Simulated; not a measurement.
The numbers below are computed, except where a source is named.
All-electron atom: the lead ion Pb+ in [Hg] 6p1 (the NIST ground configuration).

Code: a radial shooting solver on a logarithmic mesh with Libxc functionals. Model: scalar-relativistic Kohn-Sham, PBE, spin-polarised, spherical densities, point nucleus; open shells are filled with parallel spins first (spin-orbit coupling, left out, can overturn this in heavy ions).

Energy parts (hartree):
total: -20881.6732
kinetic: 23610.9169
electron-nucleus: -52123.2062
Hartree: 8016.8146
exchange-correlation: -386.1985

Orbitals (lengths in bohr, moments of r in powers of bohr; r(max) is where P^2 peaks):
orbital  occ.  eigenvalue (hartree)       <r^4>    r(max)      <r>
1s up       1             -3239.318   3.529e-07  0.009837  0.01604
1s down     1             -3239.318   3.529e-07  0.009837  0.01604
2s up       1             -579.6112  0.00005095   0.05713  0.06758
2s down     1             -579.6111  0.00005095   0.05713  0.06758
2p up       3             -497.1051  0.00004235   0.04761  0.06144
2p down     3             -497.1049  0.00004235   0.04761  0.06144
3s up       1             -139.3517    0.001828    0.1611   0.1745
3s down     1             -139.3514    0.001828    0.1611   0.1745
3p up       3             -115.7003    0.002043    0.1613   0.1765
3p down     3             -115.7000    0.002043    0.1613   0.1765
3d up       5             -91.60703    0.001569    0.1314   0.1599
3d down     5             -91.60682    0.001569    0.1314   0.1599
4s up       1             -31.76896     0.03992    0.3622   0.3842
4s down     1             -31.76860     0.03992    0.3622   0.3842
4p up       3             -24.02000     0.05371    0.3824   0.4100
4p down     3             -24.01960     0.05370    0.3824   0.4100
4d up       5             -15.05903     0.07225    0.3884   0.4310
4d down     5             -15.05858     0.07224    0.3884   0.4310
4f up       7              -5.16610      0.1191    0.3498   0.4539
4f down     7              -5.16557      0.1191    0.3498   0.4539
5s up       1              -5.58032      0.9583    0.7888   0.8535
5s down     1              -5.57931      0.9578    0.7888   0.8535
5p up       3              -3.43704       1.730    0.8819   0.9772
5p down     3              -3.43598       1.724    0.8820   0.9769
5d up       5              -1.06172       6.792     1.072    1.303
5d down     5              -1.05679       6.589     1.071    1.297
6s up       1              -0.71726       49.93     1.951    2.251
6s down     1              -0.69359       49.02     1.937    2.238
6p up       1              -0.37464       168.9     2.524    3.004
6p down     0              -0.34649       169.3     2.513    3.004

The highest occupied level is 6p up at -10.195 eV. Summed over all electrons, <r^2> = 57.11 bohr^2, which gives a Langevin (diamagnetic) susceptibility term of -45.2 x 10^-6 cm^3/mol. Spin moment in Bohr magnetons: 1. For comparison, the ionisation energy in NIST's Atomic Spectra Database is 15.032 eV (measured). In exact Kohn-Sham theory the highest level is minus the ionisation energy, but local and semilocal functionals leave it too shallow, through self-interaction and a potential that decays too fast; potentials with the right tail come closer.

Timing: the calculation behind this took 0.28 s of wall time on one thread (processor not recorded).
